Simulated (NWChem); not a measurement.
System: C$_{4}$H$_{10}$As, doublet; SMILES CC(C)(C)[AsH]

```xyz
15

C      0.7115    -1.3123     1.2622
C     -0.0090    -0.8171     0.0000
C      0.7115    -1.3123    -1.2622
C     -1.4729    -1.2836     0.0000
As    -0.0299     1.2123     0.0000
H      0.7069    -2.4258     1.2898
H      0.2166    -0.9551     2.1886
H      1.7693    -0.9811     1.2895
H      0.2166    -0.9551    -2.1886
H      0.7069    -2.4258    -1.2898
H      1.7693    -0.9811    -1.2895
H     -2.0193    -0.9257    -0.8969
H     -2.0193    -0.9257     0.8969
H     -1.5214    -2.3948     0.0000
H      1.5151     1.3170     0.0000
```
Atoms are numbered in this order, from 1.

Program: NWChem. Spin-unrestricted. Coordinates come from a PBE-D3(BJ)/def2-SVP, spin-unrestricted optimisation. Not confirmed as a minimum by frequencies. No stability test was run on the SCF state. Level r2SCAN/def2-SVP: energy and gradient on several grids; changes count from the extra-fine grid, which is no exact limit either.

**Question.** Which is the coarsest grid (coarse; fine; medium; xcoarse; xfine) from which on the energy stays within 100 μHa and each gradient component within 200 μHa/bohr of xfine?

**Answer.** fine.
| grid | size of the energy change (μHa) | largest change of a gradient component (μHa/bohr) | time, medium = 1 (rough) |
|---|---|---|---|
| xcoarse | 10000 | 2000 | about 1 |
| coarse | 1000 | 200 | about 1 |
| medium | 40 | 300 | about 1 |
| fine | 20 | < 30 | about 1 |
| xfine | < 10 | < 30 | 3 |
